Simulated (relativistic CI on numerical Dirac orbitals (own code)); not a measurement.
Line list: Forbidden lines, Rf⁹⁶⁺

Computed by Dirac-Coulomb-Breit CI, separate exchange-only KLI orbitals for each configuration, QED by a radiative potential, unscaled Slater integrals (own radial code, finite nucleus).

CI space (outside the closed core 1s2): 2s²2p⁴, 2s2p⁵, 2p⁶, 2s²2p³3s, 2s²2p³3p, 2s²2p³3d, 2p⁵3s, 2p⁵3p, 2s2p⁴3s, 2p⁵3d, 2s2p⁴3p, 2s²2p³4s, 2s2p⁴3d, 2s²2p³4p, 2s²2p³4d, 2s²2p³4f. Levels of other configurations are missing.

```tsv
λ vac (Å)	Lower	Upper	Type	A (s⁻¹)	log gf
0.4706	2s²2p⁴ ³P2 [1]	2s²2p³3p ³P2 [77]	E2	4.01e+12	-3.18
0.4707	2s²2p⁴ ³P2 [1]	2s²2p³3p ³P0 [76]	E2	1.09e+13	-3.44
0.4707	2s²2p⁴ ³P2 [1]	2s²2p³3p ⁵P3 [75]	E2	4.76e+12	-2.96
0.4762	2s²2p⁴ ³P2 [1]	2s²2p³4f ³F3 [73]	E2	4.14e+13	-2.01
0.4762	2s²2p⁴ ³P2 [1]	2s²2p³4f ³F4 [71]	E2	6.91e+13	-1.67
0.4780	2s²2p⁴ ¹S0 [2]	2s²2p³4f ¹D2 [74]	E2	3.77e+13	-2.19
0.4833	2s²2p⁴ ³P2 [1]	2s²2p³4p ³P1 [56]	E2	3.72e+12	-3.41
0.4833	2s²2p⁴ ³P2 [1]	2s²2p³4p ³D3 [55]	E2	3.83e+12	-3.03
0.6509	2s²2p⁴ ³P2 [1]	2s²2p³3p ³P0 [18]	E2	2.19e+13	-2.86
0.6540	2s²2p⁴ ³P2 [1]	2s²2p³3p ³P1 [16]	E2	8.62e+12	-2.78
0.6541	2s²2p⁴ ³P2 [1]	2s²2p³3p ³D3 [15]	E2	8.62e+12	-2.41
0.6543	2s²2p⁴ ³P1 [3]	2s²2p³3p ⁵P3 [75]	E2	2.35e+12	-2.98
0.6560	2s²2p⁴ ¹S0 [2]	2s²2p³3p ³P2 [17]	E2	4.35e+12	-2.85
0.7332	2s²2p⁴ ³P1 [3]	2s²2p³3p ³D1 [37]	E2	4.85e+12	-2.93
0.7339	2s²2p⁴ ¹D2 [4]	2s²2p³3p ³P2 [36]	E2	6.58e+12	-2.58
0.7372	2s²2p⁴ ³P2 [1]	2s²2p³3p ³P1 [14]	E2	9.52e+12	-2.63
0.7373	2s²2p⁴ ³P2 [1]	2s²2p³3p ³D2 [13]	E2	1.32e+13	-2.27
0.7379	2s²2p⁴ ³P1 [3]	2s²2p³3p ³F2 [34]	E2	8.27e+12	-2.47
0.7381	2s²2p⁴ ¹D2 [4]	2s²2p³3p ³F3 [35]	E2	1.13e+13	-2.19
0.7419	2s²2p⁴ ¹S0 [2]	2s²2p³3p ³D2 [13]	E2	3.68e+12	-2.82
```

Terms are leading LS components. Brackets give the number of a level in order of energy, since labels repeat. The list gives strong lines, with weight on those to low levels, among the lowest 200 of 342 levels, so that lines to higher ones, which can be the strongest, are missing. Levels whose partners in the same complex of configurations lie outside the list can be far off, and so can their lines. Rates are taken at the computed energies, electric ones in the length gauge.

At this charge energies of transitions that change n are usually good to better than 1 %, and those within a shell (Δn = 0) to a few per cent.

LS names give the leading component of a level, which can be under half, so a name can repeat, a term be missing and a line seem to break the LS rules.

Run time: the run behind this needed 0.83 s of wall time on one thread (processor not recorded).
